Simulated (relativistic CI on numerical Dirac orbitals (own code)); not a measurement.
Method of calculation: Dirac-Coulomb-Breit CI, orbitals from a KLI potential per configuration, model QED (radiative potential, 1s self-energy scaled to tabulated hydrogen-like ionisation energies), unscaled Slater integrals (own radial code, finite nucleus).

The strongest absorption lines from the ground level of an ion, among the configurations computed and to levels below about 31000 eV (vacuum wavelength in nm, gf): 0.04165 (0.22), 0.05076 (0.14), 0.05194 (0.97), 0.05241 (0.34), 0.05476 (0.24), 0.06893 (2.2), 0.07057 (0.16), 0.08096 (0.23).

Task: Which ion is it?
A. Md XCIV
B. Md XCII
C. Mt C
D. At LXXVI

Result: B. Md XCII has 10 electrons and the ground level 2s2 2p6 1S_0; the strongest line goes to 2s2 2p5 3d 1P°_1. The pattern of lines fixes the number of electrons, and along that sequence the line energies rise steadily with the charge (about as its square where n changes within one kind of shell, about linearly where n is kept but much faster in heavy ions where fine structure, which grows about as Z⁴, sets the gap, and irregularly where shells cross), which fixes Z. Configurations outside the model, such as inner-shell arrays, can give stronger lines. At this charge energies of transitions that change n are usually good to better than 1 %, and those within a shell (Δn = 0) to a few per cent.

LS names give the leading component of a level, which can be under half, so a name can repeat, a term be missing and a line seem to break the LS rules.

Run time: the run behind this took 1.4 s (wall time) on one thread (processor not recorded).
